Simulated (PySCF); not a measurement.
CH5GaN (SMILES [CH3][Ga+][NH2]), charge +1, singlet, at a GFN2-xTB geometry (such geometries of metal compounds can be far from the true shape).

PySCF was given this input:
```python
from pyscf import gto, scf, dft

mol = gto.M(
    atom='''
Ga   -0.020782   -0.041393    0.018720
C    -0.329657    1.590347   -1.183725
H    -1.183712    2.142603   -0.780540
H    -0.533255    1.223758   -2.194273
H     0.585327    2.190416   -1.152936
N     0.456383   -1.421577    1.124747
H     0.548975   -2.362451    0.735364
H     0.010157   -1.502186    2.041189
''',
    basis='sto-3g',
    charge=1,
    spin=0,
    verbose=3,
)

mf = dft.RKS(mol)
mf.xc = 'bhandhlyp'
mf.grids.atom_grid = (99, 590)
mf.grids.prune = None
mf.kernel()
```

Task: Estimate the number of basis functions that BHANDHLYP/STO-3G (PySCF) returns for this input.

Result: 33

Task: What is the computed Mulliken (on the basis functions themselves) charges in atom order (BHANDHLYP/STO-3G)?

Result: Ga1 0.91, C2 -0.31, H3 0.13, H4 0.13, H5 0.13, N6 -0.49, H7 0.25, H8 0.25

Task: What HOMO-LUMO gap does BHANDHLYP/STO-3G give?

Result: 7.70 eV

Task: What is the computed HOMO energy (BHANDHLYP/STO-3G)?

Result: -13.15 eV

Task: What total energy does BHANDHLYP/STO-3G give?

Result: -1996.680259 Ha

Task: Roughly what does it cost on one core?

Result: around 13 core-seconds (rough).
